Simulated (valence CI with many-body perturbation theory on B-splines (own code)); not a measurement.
# Level structure of Ac⁵⁷⁺

Calculated by configuration interaction combined with many-body perturbation theory (CI+MBPT): four valence electrons over a frozen Dirac-Fock core [Ar] 3d10, radial functions for each j: 11 s, 11 p, 10 d, 8 f, 5 g, 2 h, with the one-electron correlation potential Σ1, the two-electron term Σ2, the three-electron term Σ3, Breit, model QED; selected CI, second order for the rest, scaled by the run's own slope (own B-spline code, finite nucleus).

The last digits are not significant, and no measured levels were compared; by estimate large intervals hold to a few tenths of a per cent, small ones and those within an open d or f shell to about a per cent. Among the levels kept, up to 450 cm⁻¹ of a level comes from second order outside the variational space, and about a tenth of that is noise between levels of different J, which matters for small intervals.

Levels 91 to 135 of 182, with energies above the lowest level, (4s^2 4p1/2^2) J=0. "Leading %" is the weight of the configuration and term that name the level; weights of strongly mixed levels are sums over their largest components and can fall short. In the jj column 3d3/2^4 stands for four electrons in 3d with j = 3/2. Lifetimes count E1, E2, E3, M1 and M2 decay at the calculated energies, and are blank where another channel may lead or the interval is too uncertain; long ones can be off by a factor of two.

| No. | Configuration | Term | J | E (eV) | Leading % | Leading jj | Second component | Lifetime |
| --- | --- | --- | --- | --- | --- | --- | --- | --- |
| 91 | 4p3.4d | 3F° | 4 | 1064.6 | 47 | 4p1/2^2 4p3/2 4d5/2 (93 %) | 23 % 4p3.4d 5D° | 707 fs |
| 92 | 4s2.4d2 | 3F | 4 | 1065.6 | 48 | 4s^2 4d5/2^2 (73 %) | 28 % 4s2.4d2 1G | 551 fs |
| 93 | 4s2.4d2 | 1D | 2 | 1066.1 | 44 | 4s^2 4d5/2^2 (86 %) | 36 % 4s2.4d2 3P | 649 fs |
| 94 | 4s.4p.4d2 | 5G° | 3 | 1067.1 | 28 | 4s 4p1/2 4d3/2^2 (94 %) | 20 % 4s.4p.4d2 3F° | 641 fs |
| 95 | 4p3.4d | 3D° | 2 | 1070.6 | 33 | 4p1/2^2 4p3/2 4d5/2 (91 %) | 21 % 4p3.4d 3P° | 560 fs |
| 96 | 4p4 | 3P | 1 | 1073.4 | 93 | 4p1/2 4p3/2^3 (93 %) | 4 % 4s.4p2.4d 1P | 165 fs |
| 97 | 4p4 | 1D | 2 | 1074.2 | 60 | 4p1/2 4p3/2^3 (88 %) | 28 % 4p4 3P | 208 fs |
| 98 | 4s2.4d2 | 1S | 0 | 1075.4 | 64 | 4s^2 4d5/2^2 (94 %) | 30 % 4s2.4d2 3P | 663 fs |
| 99 | 4s.4p.4d2 | 5D° | 0 | 1079.2 | 49 | 4s 4p1/2 4d3/2^2 (92 %) | 43 % 4s.4p.4d2 3P° | 232 fs |
| 100 | 4p3.4d | 3D° | 3 | 1082.6 | 38 | 4p1/2^2 4p3/2 4d5/2 (88 %) | 16 % 4p3.4d 1F° | 438 fs |
| 101 | 4s.4p.4d2 | 5F° | 1 | 1086.3 | 22 | 4s 4p1/2 4d3/2^2 (80 %) | 11 % 4s.4p.4d2 3D° | 204 fs |
| 102 | 4s.4p.4d2 | 3P° | 1 | 1087.2 | 24 | 4s 4p1/2 4d3/2^2 (86 %) | 17 % 4s.4p.4d2 3D° | 229 fs |
| 103 | 4p3.4d | 1P° | 1 | 1088.2 | 18 | 4p1/2^2 4p3/2 4d5/2 (67 %) | 15 % 4p3.4d 3D° | 274 fs |
| 104 | 4s.4p.4d2 | 3D° | 2 | 1091.1 | 28 | 4s 4p1/2 4d3/2^2 (91 %) | 21 % 4s.4p.4d2 5F° | 131 fs |
| 105 | 4s.4p.4d2 | 5G° | 3 | 1112.8 | 28 | 4s 4p1/2 4d3/2 4d5/2 (84 %) | 16 % 4s.4p.4d2 5F° | 1.34 ps |
| 106 | 4s.4p.4d2 | 5G° | 4 | 1114.7 | 28 | 4s 4p1/2 4d3/2 4d5/2 (82 %) | 14 % 4s.4p.4d2 3H° | 2.53 ps |
| 107 | 4s.4p.4d2 | 5D° | 2 | 1115.6 | 26 | 4s 4p1/2 4d3/2 4d5/2 (89 %) | 11 % 4s.4p.4d2 5P° | 1.11 ps |
| 108 | 4s.4p.4d2 | 5P° | 1 | 1118.1 | 38 | 4s 4p1/2 4d3/2 4d5/2 (97 %) | 33 % 4s.4p.4d2 5D° | 1.10 ps |
| 109 | 4s.4p2.4d | 3D | 2 | 1121.2 | 25 | 4s 4p3/2^2 4d3/2 (94 %) | 24 % 4s.4p2.4d 5P | 207 fs |
| 110 | 4s.4p2.4d | 5P | 1 | 1122.2 | 39 | 4s 4p3/2^2 4d3/2 (98 %) | 20 % 4s.4p2.4d 3P | 216 fs |
| 111 | 4s.4p.4d2 | 3H° | 5 | 1123.6 | 24 | 4s 4p1/2 4d3/2 4d5/2 (77 %) | 18 % 4s.4p.4d2 3G° | 4.44 ps |
| 112 | 4s.4p2.4d | 5D | 3 | 1124.7 | 24 | 4s 4p3/2^2 4d3/2 (93 %) | 18 % 4s.4p2.4d 3F | 231 fs |
| 113 | 4s.4p.4d2 | 3H° | 4 | 1127.2 | 36 | 4s 4p1/2 4d3/2 4d5/2 (84 %) | 11 % 4s.4p.4d2 3G° | 1.49 ps |
| 114 | 4s.4p.4d2 | 3G° | 3 | 1130.3 | 40 | 4s 4p1/2 4d3/2 4d5/2 (86 %) | 12 % 4s.4p.4d2 3F° | 1.09 ps |
| 115 | 4s.4p2.4d | 3F | 4 | 1130.9 | 44 | 4s 4p3/2^2 4d3/2 (94 %) | 21 % 4s.4p2.4d 5F | 216 fs |
| 116 | 4s.4p2.4f | 5G° | 2 | 1131.7 | 14 | 4s 4p1/2 4d3/2 4d5/2 (59 %) | 10 % 4s.4p.4d2 5D° | 1.28 ps |
| 117 | 4s.4p2.4f | 5G° | 3 | 1134.0 | 34 | 4s 4p1/2 4p3/2 4f5/2 (78 %) | 16 % 4s.4p2.4f 3D° | 876 fs |
| 118 | 4s.4p2.4f | 5F° | 1 | 1134.8 | 37 | 4s 4p1/2 4p3/2 4f5/2 (55 %) | 17 % 4s.4p.4d2 3D° | 1.19 ps |
| 119 | 4s.4p2.4f | 5G° | 4 | 1136.8 | 20 | 4s 4p1/2 4p3/2 4f5/2 (49 %) | 14 % 4s.4p2.4f 3F° | 415 fs |
| 120 | 4s.4p2.4f | 5F° | 2 | 1137.2 | 22 | 4s 4p1/2 4p3/2 4f5/2 (58 %) | 12 % 4s.4p2.4f 5G° | 992 fs |
| 121 | 4s.4p2.4f | 5F° | 1 | 1138.6 | 37 | 4s 4p1/2 4d3/2 4d5/2 (48 %) | 22 % 4s.4p.4d2 3D° | 956 fs |
| 122 | 4s.4p.4d2 | 5D° | 3 | 1139.4 | 10 | 4s 4p1/2 4d3/2 4d5/2 (64 %) | 9 % 4s.4p2.4f 3F° | 284 fs |
| 123 | 4s.4p.4d2 | 3P° | 0 | 1139.6 | 47 | 4s 4p1/2 4d3/2 4d5/2 (92 %) | 25 % 4s.4p.4d2 1S° | 925 fs |
| 124 | 4s.4p2.4f | 3G° | 4 | 1140.9 | 30 | 4s 4p1/2 4p3/2 4f5/2 (74 %) | 26 % 4s.4p2.4f 5G° | 664 fs |
| 125 | 4s.4p2.4d | 3D | 1 | 1142.8 | 52 | 4s 4p3/2^2 4d3/2 (95 %) | 13 % 4s.4p2.4d 3P | 155 fs |
| 126 | 4s.4p.4d2 | 5D° | 2 | 1143.3 | 15 | 4s 4p1/2 4d3/2 4d5/2 (74 %) | 9 % 4s.4p2.4f 3F° | 245 fs |
| 127 | 4s.4p.4d2 | 3G° | 3 | 1147.2 | 16 | 4s 4p1/2 4d3/2 4d5/2 (60 %) | 9 % 4s.4p.4d2 1F° | 258 fs |
| 128 | 4s.4p2.4d | 3P | 0 | 1148.2 | 85 | 4s 4p3/2^2 4d3/2 (85 %) | 12 % 4s.4p2.4d 5D | 137 fs |
| 129 | 4s.4p2.4f | 5D° | 4 | 1148.3 | 36 | 4s 4p1/2 4p3/2 4f7/2 (68 %) | 21 % 4s.4p2.4f 3G° | 923 fs |
| 130 | 4s.4p2.4f | 5G° | 5 | 1148.9 | 56 | 4s 4p1/2 4p3/2 4f7/2 (82 %) | 22 % 4s.4p2.4f 5F° | 1.73 ps |
| 131 | 4s.4p2.4f | 3F° | 2 | 1149.8 | 12 | 4s 4p1/2 4d3/2 4d5/2 (61 %) | 11 % 4s.4p.4d2 5S° | 244 fs |
| 132 | 4s.4p2.4d | 3D | 2 | 1150.7 | 50 | 4s 4p3/2^2 4d3/2 (93 %) | 17 % 4s.4p2.4d 1D | 168 fs |
| 133 | 4s.4p2.4f | 5D° | 3 | 1151.8 | 27 | 4s 4p1/2 4p3/2 4f5/2 (56 %) | 12 % 4s.4p2.4f 3F° | 477 fs |
| 134 | 4s.4p2.4f | 3G° | 5 | 1152.8 | 40 | 4s 4p1/2 4p3/2 4f5/2 (45 %) | 31 % 4s.4p2.4f 5F° | 1.08 ps |
| 135 | 4s.4p2.4f | 5D° | 1 | 1153.0 | 25 | 4s 4p1/2 4p3/2 4f5/2 (74 %) | 24 % 4s.4p2.4f 3D° | 581 fs |

Where two levels of one J and parity lie close, their mixing, g and order are uncertain.

Timing: the run behind this needed 2.3 min of wall time on one thread of Arm Neoverse V2. The host was shared with other jobs.
